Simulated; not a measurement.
Reaction (ligand exchange at the Si–C bond): `O[SiH2]C[SiH](O)F` + `N[SiH2]F` → `O[SiH](F)N[SiH2]F` + `C[SiH2]O`

Isolated molecules relaxed with PBE0-D4/def2-TZVP; ΔE leaves out vibrations. CCSD(T)/CBS adds triple-zeta CCSD(T) − MP2 to the extrapolated MP2 energy (def2 sets, frozen cores). This one scheme is used for every species. DFT in def2-TZVPP. One conformer a species, not always the lowest.

CCSD(T)/CBS gives -0.49 eV.

Question: Another level gave -0.42 eV. Which?
A. HF/def2-TZVPP
B. PBE/def2-TZVPP
C. r2SCAN-D4/def2-TZVPP
D. CCSD/def2-TZVPP

Answer: B. PBE -0.42, HF/def2-TZVPP -0.66, r2SCAN-D4 -0.47, CCSD/def2-TZVPP -0.52 eV.

Largest T1 diagnostic among the species: 0.012.

The D4 term adds +0.05 eV with B3LYP and +0.03 eV with PBE0; it sums over pairs of atoms, weighted by their polarisabilities, and B3LYP, whose exchange is more repulsive, gets the larger term. In def2-TZVPP, CCSD(T) changes the Hartree–Fock value by +0.17 eV (the triples alone add +0.02 eV) and MP2 changes it by +0.17 eV.

B3LYP here is the variant with VWN-RPA as its local correlation; programs differ in this.

CCSD(T)/CBS has its own doubt, a few kJ/mol and more with outer-core shells, so smaller differences from it don't rank the levels.

Wall-clock times of runs on species here (7 to 13 atoms): PBE0-D4/def2-TZVPP single point (4 runs), 1.8 to 4.8 s each on 2 threads, plus one NVIDIA H100 GPU for 2 of the runs; PBE0-D4/def2-TZVP vibrational analysis (2 runs), 43 s to 2.1 min each on 2 threads. The processor was AMD EPYC 7R13 (where recorded). Some hosts and some GPUs were shared, and the program was a development build.
